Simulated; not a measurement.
Input (CCSD(T)/STO-3G):

Input:
```yaml
crystal:
  periodic: [false, false, false]
  atoms:
    - {symbol: Y, position_ang: [0.13155285, -0.13842045, 0.16777224]}
    - {symbol: O, position_ang: [1.06974557, 0.48290069, -1.37913829]}
    - {symbol: O, position_ang: [-1.71106570, 0.19189900, 0.56124862]}
basis:
  gaussian:
    orbitals: STO-3G
magnetization: {spin_polarized: true, initial_magnetization: 1}
correlation: {method: ccsd_t, electrons: outside_noble_gas}
```

End of the output:

```
determinant -93746.43416671 eV, -3445.1179120112 hartree, with singles and doubles -93752.03748498 eV, -3445.3238301596 hartree
20 core orbitals not correlated
reference -93746.43416671 eV, -3445.1179120112 hartree; 8, 7 occupied and 9, 10 virtual orbitals, 463 factors
second order -4.52456799 eV of doubles, -0.00000000 eV of singles
coupled cluster: 0.06 GiB planned
cycle   1  -4.23310857 eV  change    2.7e-2 eV  update   2.0e-1
cycle   2  -4.88203230 eV  change   -6.5e-1 eV  update   9.9e-2
cycle   3  -5.35872235 eV  change   -4.8e-1 eV  update   8.1e-2
cycle   4  -5.47056688 eV  change   -1.1e-1 eV  update   3.7e-2
cycle   5  -5.52259242 eV  change   -5.2e-2 eV  update   2.6e-2
cycle   6  -5.59520119 eV  change   -7.3e-2 eV  update   1.6e-2
cycle   7  -5.58834601 eV  change    6.9e-3 eV  update   1.1e-2
cycle   8  -5.58139946 eV  change    6.9e-3 eV  update   8.3e-3
cycle   9  -5.60282475 eV  change   -2.1e-2 eV  update   5.2e-3
cycle  10  -5.60010355 eV  change    2.7e-3 eV  update   2.7e-3
cycle  11  -5.60243871 eV  change   -2.3e-3 eV  update   1.5e-3
cycle  12  -5.60367600 eV  change   -1.2e-3 eV  update   7.9e-4
cycle  13  -5.60311464 eV  change    5.6e-4 eV  update   4.6e-4
cycle  14  -5.60331509 eV  change   -2.0e-4 eV  update   3.2e-4
cycle  15  -5.60326505 eV  change    5.0e-5 eV  update   2.1e-4
cycle  16  -5.60328614 eV  change   -2.1e-5 eV  update   1.3e-4
cycle  17  -5.60329684 eV  change   -1.1e-5 eV  update   7.1e-5
cycle  18  -5.60328982 eV  change    7.0e-6 eV  update   4.6e-5
cycle  19  -5.60331255 eV  change   -2.3e-5 eV  update   3.4e-5
cycle  20  -5.60332544 eV  change   -1.3e-5 eV  update   1.7e-5
cycle  21  -5.60332592 eV  change   -4.8e-7 eV  update   1.1e-5
coupled cluster: 0.06 GiB planned
perturbative correction -0.47047138 eV, -0.0172895042 hartree
WARN: these amplitudes may be one of several solutions (largest doubles amplitude 0.11, level shift 1.14 eV)
Total energy: -93752.50796400 eV, -3445.3411199448 hartree
```

The spin state was set by rule; other spins were not relaxed.

The program attaches cautions to this result: other roots.

The determinant is spin-contaminated: <S^2> is 1.10 against 0.75 for a pure state. It is a saddle point of unrestricted Hartree-Fock, not the lowest solution found (a minimum at -93748.123 eV); of the determinants tried, it gave the lowest coupled-cluster energy. The T1 diagnostic is 0.10, so a single-reference treatment is doubtful here.
